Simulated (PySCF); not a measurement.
## A survey of $^{33}$S NMR shifts

Fast rotation and ring inversion assumed for equivalent nuclei, no relativistic terms, in vacuum, one conformer. Structure optimised with GFN2-xTB; PBE0/pcSseg-1 with gauge-including orbitals; PySCF 2.14.

Shieldings were converted by a linear fit to measured shifts: $^{33}$S: δ = 158.28 − 0.937σ (rms 33.3 ppm, 20 shifts vs sulfate, solution or neat liquid). A few per cent of atoms miss by over 2 rms, more outside the fitted compound classes.

**Question.** Give the $^{33}$S shifts of `COC[SiH2]SC(C)C`, `O=Cc1ccc(CS[SiH3])s1`, `Oc1ccc(S)cc1S[SiH3]`, `Oc1ccc([Si@@H]2CCS2)s1`, `CO[Si@H](S)CC(C)C`, `CC(=O)c1cscc1S[SiH3]`, `O=C1[C@@H]2[C@@H](S)[C@H]3[C@@H]2[C@@]13S[SiH3]`, `O=CCS[SiH2]c1cccs1`.

**Answer.** 
```json
{"compound": "COC[SiH2]SC(C)C", "environment": "sulfur bonded to C, Si", "δ (ppm)": "-411"}
{"compound": "[O:1]=[CH:2][c:3]1[cH:4][cH:5][c:6]([CH2:7][S:8][SiH3:9])[s:10]1", "environment": "S10: aromatic ring sulfur", "δ (ppm)": "-87"}
{"compound": "[O:1]=[CH:2][c:3]1[cH:4][cH:5][c:6]([CH2:7][S:8][SiH3:9])[s:10]1", "environment": "S8: sulfur bonded to C, Si", "δ (ppm)": "-402"}
{"compound": "[OH:1][c:2]1[cH:3][cH:4][c:5]([SH:6])[cH:7][c:8]1[S:9][SiH3:10]", "environment": "S6: thiol sulfur", "δ (ppm)": "-322"}
{"compound": "[OH:1][c:2]1[cH:3][cH:4][c:5]([SH:6])[cH:7][c:8]1[S:9][SiH3:10]", "environment": "S9: sulfur bonded to C, Si", "δ (ppm)": "-475"}
{"compound": "[OH:1][c:2]1[cH:3][cH:4][c:5]([Si@@H:6]2[CH2:7][CH2:8][S:9]2)[s:10]1", "environment": "S10: aromatic ring sulfur", "δ (ppm)": "-119"}
{"compound": "[OH:1][c:2]1[cH:3][cH:4][c:5]([Si@@H:6]2[CH2:7][CH2:8][S:9]2)[s:10]1", "environment": "S9: sulfur bonded to C, Si, in a 4-membered ring", "δ (ppm)": "-414"}
{"compound": "CO[Si@H](S)CC(C)C", "environment": "sulfur bonded to Si, H", "δ (ppm)": "-533"}
{"compound": "[CH3:1][C:2](=[O:3])[c:4]1[cH:5][s:6][cH:7][c:8]1[S:9][SiH3:10]", "environment": "S6: aromatic ring sulfur", "δ (ppm)": "-106"}
{"compound": "[CH3:1][C:2](=[O:3])[c:4]1[cH:5][s:6][cH:7][c:8]1[S:9][SiH3:10]", "environment": "S9: sulfur bonded to C, Si", "δ (ppm)": "-431"}
{"compound": "[O:1]=[C:2]1[C@@H:3]2[C@@H:4]([SH:5])[C@H:6]3[C@@H:7]2[C@@:8]13[S:9][SiH3:10]", "environment": "S5: thiol sulfur", "δ (ppm)": "-374"}
{"compound": "[O:1]=[C:2]1[C@@H:3]2[C@@H:4]([SH:5])[C@H:6]3[C@@H:7]2[C@@:8]13[S:9][SiH3:10]", "environment": "S9: sulfur bonded to C, Si", "δ (ppm)": "-485"}
{"compound": "[O:1]=[CH:2][CH2:3][S:4][SiH2:5][c:6]1[cH:7][cH:8][cH:9][s:10]1", "environment": "S10: aromatic ring sulfur", "δ (ppm)": "-70"}
{"compound": "[O:1]=[CH:2][CH2:3][S:4][SiH2:5][c:6]1[cH:7][cH:8][cH:9][s:10]1", "environment": "S4: sulfur bonded to C, Si", "δ (ppm)": "-497"}
```

Run times: 7 timed runs behind this (PBE0/pcSseg-1 NMR shielding; inputs of 18 to 22 atoms) took 53 s to 2.2 min of wall time each (median 60 s), on one thread of various Arm Neoverse and Intel Xeon processors. The hosts were shared, so the times are rough.
